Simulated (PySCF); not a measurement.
PySCF was given this input:
```python
from pyscf import gto, scf, dft

mol = gto.M(
    atom='''
B     0.90405671    0.00013343   -0.00128492
B    -0.90405671   -0.00013343    0.00128492
H    -0.00015442    0.95045980   -0.00994557
H     1.51159528    0.01074595    1.00347935
H     1.50873984   -0.01030016   -1.00777209
H     0.00015442   -0.95045980    0.00994557
H    -1.50873984    0.01030016    1.00777209
H    -1.51159528   -0.01074595   -1.00347935
''',
    basis='6-31g',
    spin=2,
    verbose=4,
)

mf = dft.UKS(mol)
mf.xc = 'lda,vwn'
mf.kernel()
```

Question: What does this run give for the total energy, number of basis functions, <S^2>, Mulliken (on the basis functions themselves) charges in atom order, HOMO energy, dipole moment?

Answer: 
The total energy is -52.4038 Eh and the number of basis functions is 30. The <S^2> is 2.002 and the Mulliken (on the basis functions themselves) charges in atom order comes out as B1 -0.39, B2 -0.39, H3 0.14, H4 0.12, H5 0.12, H6 0.14, H7 0.12, H8 0.12. The HOMO energy is -2.25 eV. The dipole moment comes out as 0.00 D.

These values belong to the state on which the SCF converged, which isn't shown to be the lowest.
